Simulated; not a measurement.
Task: Valence configurations of Db+ (all share [Rn]). All-electron calculation, scalar-relativistic Kohn-Sham, BLYP, spin-polarised, spherical densities, point nucleus; open shells are filled with parallel spins first (spin-orbit coupling, left out, can overturn this in heavy ions). Program: a radial shooting solver on a logarithmic mesh with Libxc functionals. Order these by energy: 5f14 6d2 7p2; 5f14 6d2 7s1 7p1; 5f12 6d2 7s2 7p2; 5f14 6d2 7s2; 5f13 6d3 7s2; 5f14 6d4; 5f14 6d1 7s2 7p1; 5f13.5 6d2 7s2 7p0.5; 5f14 6d1.5 7s1 7p1.5; 5f14 6d2.5 7s1 7p0.5.

Result: From the lowest, in eV above it: 5f14 6d2 7s2 0.000; 5f14 6d2.5 7s1 7p0.5 3.685; 5f14 6d1 7s2 7p1 4.753; 5f14 6d4 4.923; 5f14 6d2 7s1 7p1 5.938; 5f14 6d1.5 7s1 7p1.5 8.470; 5f14 6d2 7p2 13.438; 5f13.5 6d2 7s2 7p0.5 13.454; 5f13 6d3 7s2 22.727; 5f12 6d2 7s2 7p2 65.021. NIST lists [Rn] 5f14 6d2 7s2 as the ground configuration; this level of theory agrees among the configurations tried. The energies are those of spherical high-spin densities, not of single terms.

Run times: 10 timed runs behind this took 0.39 to 0.41 s of wall time each (median 0.4 s), on one thread (processor not recorded).
